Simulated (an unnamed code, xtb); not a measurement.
One start relaxed at several levels (xtb for GFN2-xTB, else the unnamed code in def2-TZVP with def2 ECPs; the unnamed code runs unrestricted): C3H9SiTe (intended: SMILES C[Si](C)(C)[Te]), every atom displaced at random, sigma 0.40 A.

```xyz
14

C     -1.5112    -0.4003     0.4559
Si    -0.2582     1.2841     0.2647
C      0.8800     0.6022    -2.0775
C      0.6489    -1.1312     0.7102
Te     0.4841     2.8008     1.7948
H     -1.7065    -1.2600    -0.1867
H     -2.2861    -0.7851     2.2501
H     -2.4950    -0.2643     0.0521
H      0.1403     1.3345    -2.1393
H      1.8584     0.8001    -2.5639
H      0.1631    -0.1176    -2.2226
H      1.3853    -1.2107     1.4014
H      1.9347    -0.4991     0.3093
H      0.7619    -1.1535     1.9516
```
Charge 0, spin multiplicity 2.

Bonds are judged by distance (1.2 times the sum of covalent radii, 1.32 for bridging hydrogen, 1.5 where pieces are held stiffly; atoms across a flat four-ring of two O, N, S or halogen bridges, and doubly bridged s-block atoms, are not joined).

The multiplicity alone is fixed; the levels may sit in different spatial states.

```tsv
level	first stationary point	lowering from it (kcal/mol)	final structure	point group	C–Si bonds (Å)	Si–Te bonds (Å)	C–H bonds (Å)	lowest mode (cm⁻¹)	rough cost (core-s, shared machine)
GFN2-xTB	minimum	0.0	same bonds	Cs	1.904 to 1.905	2.498	1.085 to 1.086	74	-
PBE	minimum	0.0	same bonds	Cs	1.886 to 1.890	2.530	1.099 to 1.102	96	1000
PBE0	minimum	0.0	same bonds	Cs	(withheld)	(withheld)	(withheld)	96	3000
```

Task: Estimate the withheld PBE0 entries.

Result: 
- PBE0, C–Si bonds (Å): 1.873 to 1.876
- PBE0, Si–Te bonds (Å): 2.516
- PBE0, C–H bonds (Å): 1.092 to 1.095

Spin–orbit coupling is left out, which matters for heavy atoms.
GFN2-xTB: This xTB method has no spin polarisation; the multiplicity only sets the occupations.
PBE, PBE0: At the end point <S²> = 0.75.
